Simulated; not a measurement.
Geometry (Å), basis def2-QZVPP:
```xyz
6

O     -1.26086    -0.78307    -0.05684
B     -0.17651    -0.10962    -0.00796
O     -0.11286     1.35319     0.00032
O      1.16142    -0.70197     0.04695
H      0.74461     1.66253     0.30458
H      1.83636    -0.05958    -0.18823
```

Output of a run of the program:

```
WARN dft: RAYON_NUM_THREADS=1 ignored (pool sized by the plan → 1); use --threads N
Functional definition: PBE0
integrals: 0.15 GiB planned
859 factors; their error is unknown
mean field: 1.57 GiB planned
mean field evaluation 1: about -6846.2257 eV, gradient 4.8e1 eV
mean field evaluation 2: about -6831.8961 eV, gradient 9.9e1 eV
mean field evaluation 4: about -6850.2889 eV, gradient 4.9e0 eV
mean field evaluation 8: about -6850.3249 eV, gradient 2.8e-1 eV
mean field evaluation 16: about -6850.3250 eV, gradient 3.7e-5 eV
mean field -6850.32496997 eV, -251.7447993293 hartree, gradient 1.7e-5 eV, S^2 0.000000; 0 other end points of the search recorded, 0 dependent functions left out
reference -6850.32500518 eV, -251.7448006235 hartree; 16, 16 occupied and 272, 272 virtual orbitals, 859 factors
Total energy: -6850.32500518 eV, -251.7448006235 hartree
```

Task: Write an input that produces this run.

Result: One answer among several that fit: 
```yaml
crystal:
  periodic: [false, false, false]
  atoms:
    - {symbol: O, position_ang: [-1.26086241, -0.78307349, -0.05683635]}
    - {symbol: B, position_ang: [-0.17650904, -0.10962302, -0.00795656]}
    - {symbol: O, position_ang: [-0.11286221, 1.35319323, 0.00031994]}
    - {symbol: O, position_ang: [1.16142137, -0.70197318, 0.04694635]}
    - {symbol: H, position_ang: [0.74460991, 1.66252637, 0.30457658]}
    - {symbol: H, position_ang: [1.83636129, -0.05958372, -0.18823320]}
basis:
  gaussian:
    orbitals: def2-QZVPP.json
hamiltonian:
  xc: {name: PBE0}
total_charge: -1
``` A basis named .json is the Basis Set Exchange file of that set.

Keys are those of the program.
